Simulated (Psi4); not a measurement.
C2H3O2 (SMILES CO[C-]=O), charge -1, singlet, geometry from GFN2-xTB (a gas-phase anion, which may not be bound at this level). Base run: B3LYP/aug-cc-pVDZ (Psi4 1.11).

The Psi4 input:
```
memory 2 GB

molecule {
-1 1
C    -1.15412904   -0.13368505   -0.00475851
O    -0.72670803   -1.11946687    0.60148897
O     0.00963198    0.80173294   -0.46742437
C     1.28691312    0.41218812   -0.14832584
H     1.79443639    1.15884469    0.49102832
H     1.24026991   -0.54555805    0.40753573
H     1.90519756    0.25756633   -1.05257476
}

set {
  basis aug-cc-pvdz
}

energy('b3lyp')
print_variables()
```

Variants of this job, named by their change:

```
change                                                   ΔE vs base (mEh)  basis functions  orbitals kept  SCF cycles
-------------------------------------------------------  ----------------  ---------------  -------------  ----------
base                                                                0.000              119            119          10
s_orthogonalization = partialcholesky                               0.000              119            119          10
s_tolerance = 1e-6 (with s_orthogonalization canonical)             0.000              119            119          10
puream = off                                                       -4.056              127            127          10
s_tolerance = 1e-5 (with s_orthogonalization canonical)             0.000              119            119          10
s_tolerance = 1e-2 (with s_orthogonalization canonical)             8.464              119            108          10
s_tolerance = 1e-3 (with s_orthogonalization canonical)             1.552              119            115          10
s_tolerance = 1e-4 (with s_orthogonalization canonical)             0.000              119            119          10
s_orthogonalization = symmetric                                     0.000              119            119          10
```

A gas-phase anion may not be bound at this level; its values then depend on the basis.
